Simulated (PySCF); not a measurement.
C3H3F3OP2.
InChI=1S/C3H3F3OP2/c1-2(7)8-9-3(4,5)6/h1H3

Computed, not measured: TDDFT B3LYP/def2-SVPD, vertical, gas phase, core orbitals frozen in the response (PySCF 2.14.0, density-fitted response routines). Isolated species at its PBE0-D3(BJ)/def2-SVP geometry (one conformer only). Torsions of this conformer, `[CH3:1][C:2](=[O:3])/[P:4]=[P:5]\[C:6]([F:7])([F:8])[F:9]`: C1–C2–P4–P5 -103°, P4–P5–C6–F7 166°.

**Question.** What does the calculation give for the low-lying excited states?

**Answer.** 

```
state  E (eV)  E (kJ/mol)  λ (nm)       f  |μ| (D)   main configurations (H = HOMO, L = LUMO)
   S1    2.62         253   473.3  0.0025     0.50                                  H→L (98%)
   S2    3.73         359   332.8  0.0001     0.07                                H-2→L (98%)
   S3    3.84         371   322.5  0.0023     0.40                                H→L+1 (93%)
   S4    4.40         425   281.5   0.086     2.26                                H-1→L (79%)
   S5    4.81         464   257.8   0.018     0.98                                H-3→L (90%)
   S6    5.17         499   239.7  0.0060     0.56                              H-1→L+1 (97%)
   S7    5.34         516   232.0   0.021     1.02                 H→L+2 (72%), H-2→L+1 (23%)
   S8    5.83         563   212.6  0.0079     0.60               H-1→L+2 (87%), H-2→L+1 (10%)
   S9    6.18         596   200.6   0.288     3.50                 H-2→L+1 (52%), H→L+2 (17%)
  S10    6.33         611   195.8   0.018     0.87  H-3→L+1 (49%), H-4→L (14%), H-2→L+2 (14%)
```

Triplets, Tamm–Dancoff:

```json
{"state": "T1", "E (eV)": "2.09", "λ (nm)": "594.4", "main configurations (H = HOMO, L = LUMO)": "H→L (60%), H-1→L (38%)"}
{"state": "T2", "E (eV)": "2.32", "λ (nm)": "534.9", "main configurations (H = HOMO, L = LUMO)": "H-1→L (61%), H→L (38%)"}
{"state": "T3", "E (eV)": "2.98", "λ (nm)": "415.7", "main configurations (H = HOMO, L = LUMO)": "H-2→L (98%)"}
{"state": "T4", "E (eV)": "3.34", "λ (nm)": "371.5", "main configurations (H = HOMO, L = LUMO)": "H→L+1 (95%)"}
```

The lowest singlet lies at 2.62 eV (473 nm, visible) and is very weak; its leading configuration is HOMO→LUMO (98%). The strongest level in the table is S9 at 6.18 eV (201 nm, f = 0.288). Löwdin shares by element: HOMO oxygen 38%, phosphorus 36%, carbon 12% or more; LUMO phosphorus 82%, carbon 9% or more. The oscillator strengths of these states sum to 0.449; summed over the whole spectrum of an exact calculation they would give the number of electrons, 86 (Thomas–Reiche–Kuhn). Of the 10 states listed, 5 reach f = 0.01 and 1 stays under 0.0005. Weighted by f, the mean energy of these states is 5.70 eV. S1 lies in the visible range (380 to 750 nm), at 473 nm, f = 0.0025; light of that wavelength is blue, and its complementary colour is yellow; a Tamm–Dancoff triplet lies at 594 nm, without intensity as long as spin–orbit coupling is left out. The vertical ionisation energy (ΔSCF) is 9.21 eV, 2.88 eV above S10. Only the lowest 10 singlets were computed, as vertical energies without vibronic structure.

On Arm Neoverse V2, one thread, on a shared host, this took 3.7 min wall and 0.91 GiB of memory at its peak.
